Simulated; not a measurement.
Results of a calculation; reference values are marked as such.
Polarisability of the berkelium ion Bk+, [Rn] 5f9 7s1, at imaginary frequency. Level of theory: scalar-relativistic Kohn-Sham, exchange-only LDA, spin-polarised, spherical densities, finite nucleus; open shells are filled with parallel spins first (spin-orbit coupling, left out, can overturn this in heavy ions); Fermi nuclear charge, rms radius 5.82 fm (estimated from 0.836 A^(1/3) + 0.57 fm) (a radial shooting solver on a logarithmic mesh with Libxc functionals). Response by self-consistent Sternheimer equations with the Hartree and adiabatic exchange-only LDA kernel, the relativistic mass of each level held fixed and spin-orbit coupling left out.

w (hartree),alpha1(iw) (bohr^3)
0.00266,55.49
0.0143,55.14
0.0360,53.28
0.0697,48.14
0.118,39.16
0.186,28.71
0.280,19.94
0.413,13.88
0.605,9.863
0.892,6.962
1.35,4.644
2.12,2.775
3.59,1.399
6.94,0.5296
17.5,0.1178

Static values: alpha1 = 55.50 bohr^3 (8.225 angstrom^3; uncoupled 99.82). C6 = 512.1, triple-dipole C9 = 18740 atomic units. One-pole (London) frequency 4 C6 / (3 alpha1^2) = 0.222 hartree, against 0.259 for minus the highest occupied eigenvalue.

Cost: the run behind this took 4.3 s on one thread (processor not recorded).
